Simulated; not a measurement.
`[NH2][AlH][CH2][SiH3]` → Al• + C• + 8 H• + N• + Si•  (atomization)

Calculated with an electronic-structure code (gas phase, PBE0-D4/def2-TZVP geometries, no zero-point term in ΔE). CBS: MP2 limit from def2 TZ/QZ plus the TZ coupled-cluster correction, frozen cores. This one scheme is used for every species, atoms too. Functionals use def2-TZVPP. Open shells (•) are unrestricted, without spin–orbit coupling. Spin–orbit coupling would lower the free atoms: a little for Al, C, Si. One conformer a species, not always the lowest.

```csv
level,ΔE (eV),difference from CCSD(T)/CBS
BHLYP-D4,40.08,-0.75
ωB97X-V,40.98,0.15
B2PLYP,40.28,-0.55
PBE,40.50,-0.33
BLYP,39.98,-0.85
CAM-B3LYP,40.78,-0.05
LC-ωPBE,40.45,-0.38
SCS-MP2/def2-QZVPP,40.86,0.03
HF/CBS(def2),30.31,-10.52
CCSD/CBS(def2),40.40,-0.43
CCSD(T)/CBS,40.83,0
```

Q: What do rigid-rotor, harmonic-oscillator terms from PBE0-D4/def2-TZVP frequencies (298.15 K, 1 bar) make of the CCSD(T)/CBS value? (An estimate is asked.)

A: the program gave: ΔZPE = -2.28 eV, ΔH = +39.08 eV, ΔS = 1200 J/(mol·K), ΔG = +35.37 eV. Open shells count their whole term as degenerate. Modes under 50 cm⁻¹ make the entropy rough.

Largest T1 diagnostic among the species: 0.018.

The D4 term adds +0.39 eV with B3LYP and +0.20 eV with PBE0; it sums over pairs of atoms, weighted by their polarisabilities, and B3LYP, whose exchange is more repulsive, gets the larger term. From PBE to PBE0 (25 % exact exchange), in def2-TZVPP and without D4, ΔE moves by −0.30 eV: exact exchange takes away binding that semilocal exchange gives to molecules.

B3LYP here is the variant with VWN-RPA as its local correlation; programs differ in this.

For atomizations the MP2-based limit and the directly extrapolated one differ by several kJ/mol either way, and by 10 to 25 for some Ge, Se and Sn compounds, so smaller differences from it don't rank the levels.

Wall times of runs on species here (12 atoms): LC-wPBE/def2-TZVPP single point, 3.5 s; PBE0-D4/def2-TZVPP single point, 3.6 s; wB97X-V/def2-TZVPP single point, 7.6 s; MP2/def2-QZVPP single point, 29 s; PBE0-D4/def2-TZVP relaxation, 1.9 min; PBE0-D4/def2-TZVP vibrational analysis, 2.4 min. They ran on 4 threads of virtual AMD Turin. The hosts were shared, and the program was a development build.
